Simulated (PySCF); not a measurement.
BaCl$_{2}$ (SMILES [Cl][Ba][Cl]), singlet, geometry from GFN2-xTB (such geometries of metal compounds can be far from the true shape) (core potentials on Ba).

Input for PySCF:
```python
from pyscf import gto, scf, dft

mol = gto.M(
    atom='''
Ba    0.29970232    0.35674088    0.39460706
Cl    0.97266002   -0.25073526   -2.06809506
Cl   -1.95991471   -0.92441117    0.76821298
''',
    basis='def2-svp',
    ecp={'Ba': 'def2-svp'},
    verbose=4,
)

mf = dft.RKS(mol)
mf.xc = 'wb97x_v'
mf = mf.density_fit(auxbasis='def2-universal-jkfit')
mf.kernel()
```

Question: What is the computed total energy (PySCF with DF-WB97X-V/def2-SVP)?

Answer: -945.5902 Eh

Question: Give the HOMO energy at the level DF-WB97X-V/def2-SVP.

Answer: -9.66 eV

Question: What HOMO-LUMO gap does DF-WB97X-V/def2-SVP give?

Answer: 9.10 eV

Question: Roughly what does it cost on one core?

Answer: roughly 70 core-seconds.
